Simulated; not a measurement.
Results of a calculation; reference values are marked as such.
Kinetic energies: the exact non-interacting value of the Kohn-Sham orbitals and orbital-free approximations, as 100 (|E| - |E exact|)/|E exact|, negative where the magnitude is too small. Species: Rg [Rn] 5f14 6d10 7s1; Og [Rn] 5f14 6d10 7s2 7p6; Si3+ [Ne] 3s1; Se4+ [Ar] 3d10 4s2. Code: a radial shooting solver on a logarithmic mesh with Libxc functionals. Model: non-relativistic Kohn-Sham, r2SCAN, spin-polarised, spherical densities, point nucleus; meta-GGA in the generalised Kohn-Sham scheme. Every spin shell is full or empty, so the densities are truly spherical. Functionals are evaluated on that one density, not self-consistently.

functional            Rg       Og     Si3+     Se4+
exact (hartree)  40075.5  46323.2  286.874  2396.30
Thomas-Fermi       -4.14    -4.07    -7.50    -6.01
von Weizsacker    -68.30   -68.93   -36.10   -52.57
TF + vW           +27.56   +26.99   +56.39   +41.42
TF + vW/9          -0.62    -0.62    -0.40    -0.74
LC94               +0.05    +0.03    +0.24    +0.01
APBEK              +0.06    +0.04    +0.36    +0.10
revAPBEK           +0.17    +0.15    +0.76    +0.32
Perdew 92          -0.61    -0.62    -0.39    -0.73
Thakkar            -0.85    -0.89    +0.08    -0.48
Pearson            -0.74    -0.74    -1.67    -1.12
LKT               +14.09   +13.76   +32.82   +22.39
PG1               +10.95   +10.69   +26.79   +17.72
DePristo-Kress     -0.19    -0.21    +0.15    -0.09

Run times: 4 timed runs behind this took 0.18 to 0.57 s of wall time each, on one thread (processor not recorded).
